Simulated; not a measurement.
All-electron atom: the rutherfordium ion Rf+ in [Rn] 5f14 6d1 7s2.

All-electron calculation, Dirac Kohn-Sham, BLYP, spin-unpolarised, spherical densities, point nucleus; open shells fill j = l - 1/2 first. Program: a radial shooting solver on a logarithmic mesh with Libxc functionals.

Energy parts (hartree):
part                        energy
total                  -38780.3723
kinetic                 52047.7696
electron-nucleus      -104345.1942
Hartree                 14125.3140
exchange-correlation     -608.2617

Orbitals (lengths in bohr, moments of r in powers of bohr; <r^-3> diverges for s and p1/2; r(max) is where P^2 peaks):
orbital  occ.  eigenvalue (hartree)    r(max)  <r^-3>
1s1/2       2             -5799.222  0.006307       -
2s1/2       2             -1137.928   0.03963       -
2p1/2       2             -1100.359   0.02710       -
2p3/2       4             -835.3188   0.03777   55700
3s1/2       2             -298.1681    0.1130       -
3p1/2       2             -281.3220    0.1038       -
3p3/2       4             -218.3079    0.1247   14600
3d3/2       4             -193.4325   0.09487    2631
3d5/2       6             -181.7668    0.1002    1864
4s1/2       2             -81.43455    0.2504       -
4p1/2       2             -73.62829    0.2456       -
4p3/2       4             -56.22249    0.2846    4120
4d3/2       4             -44.40922    0.2708   715.3
4d5/2       6             -41.40864    0.2813   490.4
4f5/2       6             -25.84423    0.2329   129.6
4f7/2       8             -24.99167    0.2374   119.0
5s1/2       2             -19.50358    0.5054       -
5p1/2       2             -16.22265    0.5143       -
5p3/2       4             -11.55292    0.5905    1097
5d3/2       4              -6.88147    0.6197   165.9
5d5/2       6              -6.20219    0.6428   111.1
6s1/2       2              -3.12206     1.047       -
6p1/2       2              -2.10839     1.125       -
6p3/2       4              -1.35336     1.344   161.8
5f5/2       6              -0.97647    0.7355   17.51
5f7/2       8              -0.86685    0.7513   15.55
7s1/2       2              -0.45374     2.649       -
6d3/2       1              -0.36066     1.825   10.35
6d5/2       0              -0.32075     1.955   6.266

The highest occupied level is 6d3/2 at -9.814 eV. Summed over all electrons, <r^2> = 71.42 bohr^2, which gives a Langevin (diamagnetic) susceptibility term of -56.6 x 10^-6 cm^3/mol. The density falls to 0.001 e/bohr^3 at r = 4.56 bohr. For comparison, the ionisation energy in NIST's Atomic Spectra Database is 14.35 eV (theoretical). In exact Kohn-Sham theory the highest level is minus the ionisation energy, but local and semilocal functionals leave it too shallow, through self-interaction and a potential that decays too fast; potentials with the right tail come closer.

Beside tabulated values, note that spin-unpolarised runs miss the spin-polarisation part of the exchange energy of open shells.

Time and hardware: the run behind this took 0.26 s of wall time on one thread (processor not recorded).
